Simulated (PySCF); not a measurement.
The PySCF input:
```python
from pyscf import gto, scf

mol = gto.Mole()
mol.atom = '''
    O     0.00700000    0.37900000   -0.00000000
    H    -0.77590000   -0.17530000   -0.00000000
    H     0.76890000   -0.20370000    0.00000000
'''
mol.basis = '6-311g**'
mol.spin = 2
mol.verbose = 4
mol.build()

mf = scf.UHF(mol)
mf.kernel()
mf.analyze()
```

Question: What does this run give for the HOMO energy, dipole moment, total energy, nuclear repulsion energy?

Answer: 
HOMO energy: -4.57 eV
dipole moment: 0.55 D
total energy: -75.8107 Eh
nuclear repulsion energy: 9.1693 Eh

These values belong to the state on which the SCF converged, which isn't shown to be the lowest.
